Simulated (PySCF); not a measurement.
Order these species by their calculated properties.

Species are written as SMILES; each is one conformer at its optimised geometry, gas phase, non-relativistic unless stated; the electronic structure was computed with PySCF and density fitting.

Dipoles, sizes and rotational constants follow the conformer. The torsions of the flexible species, by atom-mapped SMILES:
- `[CH3:1][CH2:2]/[CH:3]=[CH:4]\[GeH3:5]`: C1–C2–C3–C4 -123°
- `[CH2:1]=[C:2]([CH3:3])[CH2:4][GeH3:5]`: C1–C2–C4–Ge5 99°
- `[CH2:1]=[C:2]=[CH:3][C:4](=[O:5])[OH:6]`: C2–C3–C4–O5 0°, H–O6–C4–C3 180°
- `[H]/[N:1]=[CH:2]\[C:3]([F:4])([F:5])[SiH2:6][SiH2:7][SiH3:8]`: N1–C2–C3–F4 -148°, C2–C3–Si6–Si7 177°, C3–Si6–Si7–Si8 25°
- `[CH:1]#[C:2][C:3]#[C:4][C@@H:5]1[CH2:6][O:7][Si@@H:8]1[PH2:9]`: H–P9–Si8–O7 -166°, H–P9–Si8–O7 101°
- `[F:1][SiH2:2][SiH2:3][O:4][SiH3:5]`: F1–Si2–Si3–O4 177°, Si2–Si3–O4–Si5 -177°

Question: Rank by electronic spatial extent ⟨r²⟩ about the centre of nuclear charge, lowest first (B3LYP/def2-SVPD at PBE0-D3(BJ)/def2-SVP geometries).
A. `CC/C=[CH]\[GeH3]`
B. `S=C=[N][Cu]<-[AsH3]`
C. `C=C(C)[CH2][GeH3]`
D. `CC1[CH2][GeH2][CH2]1`

Answer: D (688 bohr²), C (891 bohr²), A (1005 bohr²), B (2327 bohr²).

Question: By how much do the two ends of that ranking differ?

Answer: By 1639 bohr², between `S=C=[N][Cu]<-[AsH3]` and `CC1[CH2][GeH2][CH2]1`.

Question: Rank by dipole moment, lowest first (B3LYP/def2-SVPD at PBE0-D3(BJ)/def2-SVP geometries).
A. `CC/C=[CH]\[GeH3]`
B. `S=C=[N][Cu]<-[AsH3]`
C. `CC([CH2][GeH3])=C`
D. `CC1[CH2][GeH2][CH2]1`

Answer: D (0.49 D), C (0.64 D), A (1.05 D), B (10.98 D).

Question: By how much do the two ends of that ranking differ?

Answer: By 10.49 D, between `S=C=[N][Cu]<-[AsH3]` and `CC1[CH2][GeH2][CH2]1`.

Question: Rank by smallest rotational constant, highest first (GFN2-xTB).
A. `[H]/N=C\C(F)(F)[SiH2][SiH2][SiH3]`
B. `F[SiH2][SiH2]O[SiH3]`
C. `P[Si@H]1OC[C@H]1C#CC#C`
D. `C=C=CC(=O)O`

Answer: D (1.809 GHz), B (0.813 GHz), A (0.605 GHz), C (0.543 GHz).

Question: Give the two extremes of that set in cm⁻¹.

Answer: `C#CC#C[C@@H]1CO[Si@@H]1P`: 0.0181 cm⁻¹; `C=C=CC(=O)O`: 0.0603 cm⁻¹.

Question: Rank by lowest singlet excitation, highest first (TDDFT B3LYP/def2-SVPD at PBE0-D3(BJ)/def2-SVP geometries).
A. `S=C=[N][Cu]<-[AsH3]`
B. `C=C(C)[CH2][GeH3]`
C. `CC/C=[CH]\[GeH3]`
D. `C1([CH2][GeH2][CH2]1)C`

Answer: D (6.59 eV), C (6.42 eV), B (5.92 eV), A (3.42 eV).

Question: Rank by HOMO–LUMO gap, highest first (B3LYP/def2-SVPD at PBE0-D3(BJ)/def2-SVP geometries).
A. `[CH2]1[GeH2][CH2]C1C`
B. `[GeH3]/[CH]=C\CC`
C. `C=C(C)[CH2][GeH3]`
D. `S=C=[N][Cu]<-[AsH3]`

Answer: A (7.62 eV), B (6.67 eV), C (6.55 eV), D (4.09 eV).

Question: Rank by HOMO energy, lowest first (B3LYP/def2-SVPD at PBE0-D3(BJ)/def2-SVP geometries).
A. `CC1[CH2][GeH2][CH2]1`
B. `CC/C=[CH]\[GeH3]`
C. `S=C=[N][Cu]<-[AsH3]`
D. `C=C(C)[CH2][GeH3]`

Answer: A (-7.51 eV), B (-7.23 eV), D (-6.66 eV), C (-5.74 eV).

Run times: 8 timed runs behind this (inputs of 8 to 17 atoms) needed 14 s to 5.6 min of wall time each (median 74 s), on one thread of various Arm Neoverse and Intel Xeon processors. For example: TDDFT PBE0/def2-SVPD (10 atoms), 14 s; TDDFT B3LYP/def2-SVPD (4 runs, 8 to 15 atoms), 39 s to 5.6 min each. This isn't a like-for-like benchmark. The hosts were shared with other jobs.
